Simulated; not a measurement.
Relaxation of C$_{2}$H$_{7}$BO$_{2}$S (13 atoms, charge 0, multiplicity 1), to a largest force component of 0.02 eV/Å in at most 40 steps.

All numbers below come from RKS BHLYP-D4/STO-3G.

```xyz
13
Properties=species:S:1:pos:R:3
B 0.776 -2.547 0.249
S -0.806 -1.417 0.437
C -0.152 0.009 -0.503
O 0.058 -0.339 -1.843
O -1.006 1.097 -0.395
C -0.713 1.875 0.776
H 1.622 -2.451 1.041
H 0.864 -3.200 -0.704
H 0.908 0.263 -0.062
H 0.455 0.401 -2.268
H -1.494 2.648 0.913
H 0.293 2.372 0.695
H -0.784 1.257 1.680
```

Task: Where does it end, and by what steps?

Result: The run converged. Limits of this set-up: minimal basis. After 38 steps the energy has fallen by 1.992 eV; H8 moved furthest, 1.70 Å.

```csv
step,energy less start (eV),largest force component (eV/Å),accepted
0,0.0000,4.447,yes
2,-0.6389,0.897,yes
4,-0.9127,0.954,yes
6,-1.2805,1.705,yes
8,-1.6948,1.395,yes
10,-1.8762,0.276,yes
12,-1.8954,0.173,yes
14,-1.9039,0.101,yes
16,-1.9077,0.117,yes
18,-1.9108,0.240,yes
20,-1.9134,0.401,yes
22,-1.9187,0.124,yes
24,-1.9259,0.479,yes
26,-1.9383,0.495,yes
28,-1.9523,0.758,yes
30,-1.9723,0.617,no
32,-1.9891,0.097,yes
34,-1.9904,0.148,yes
36,-1.9913,0.088,yes
38,-1.9915,0.004,yes
```

```xyz
13
Properties=species:S:1:pos:R:3
B 0.565 -2.263 0.485
S -0.683 -1.401 -0.333
C 0.204 0.176 -0.826
O 0.464 0.226 -2.230
O -0.594 1.338 -0.513
C -0.642 1.530 0.923
H 1.623 -1.808 0.635
H 0.321 -3.318 0.901
H 1.187 0.187 -0.310
H -0.429 0.512 -2.606
H -1.252 2.423 1.104
H 0.361 1.690 1.348
H -1.105 0.673 1.435
```

Whether the end is a true minimum wasn't checked by a vibrational analysis.

Run time: 110 s on 1 thread of Arm Neoverse V1, on a shared host, peak memory 0.14 GiB.
